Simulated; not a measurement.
Results of a calculation; reference values are marked as such.
Ds, 110 electrons, occupied as [Rn] 5f14 6d7 7s1 7p2 (a chosen configuration; the ground configuration is not known). Level of theory: Dirac Kohn-Sham, PBE, spin-unpolarised, spherical densities, finite nucleus; open shells are shared between the two j in proportion to 2j + 1; Fermi nuclear charge, rms radius 6.05 fm (estimated from 0.836 A^(1/3) + 0.57 fm) (a radial shooting solver on a logarithmic mesh with Libxc functionals).

Unscreened Slater integrals over Kohn-Sham orbitals (hartree). Large and small components are both included.

integral,value
"F0(7p3/2,7p3/2)",0.21140
"F2(7p3/2,7p3/2)",0.11136
"F0(7p3/2,7p1/2)",0.24045
"G2(7p3/2,7p1/2)",0.10720
"F0(7p3/2,6d5/2)",0.26518
"F2(7p3/2,6d5/2)",0.082474
"G1(7p3/2,6d5/2)",0.039999
"G3(7p3/2,6d5/2)",0.030493
"F0(7p3/2,7s1/2)",0.25505
"G1(7p3/2,7s1/2)",0.10222
"F0(7p1/2,7p1/2)",0.29062
"F0(7p1/2,6d5/2)",0.34548
"G3(7p1/2,6d5/2)",0.079734
"F0(7p1/2,7s1/2)",0.32072
"G1(7p1/2,7s1/2)",0.20740
"F0(6d5/2,6d5/2)",0.48715
"F2(6d5/2,6d5/2)",0.25658
"F4(6d5/2,6d5/2)",0.17078
"F0(6d5/2,7s1/2)",0.40703
"G2(6d5/2,7s1/2)",0.15215
"F0(7s1/2,7s1/2)",0.36467

Timing: the run behind this took 0.21 s on one thread of Arm Neoverse V2. The host was shared with other jobs, which can slow a run.
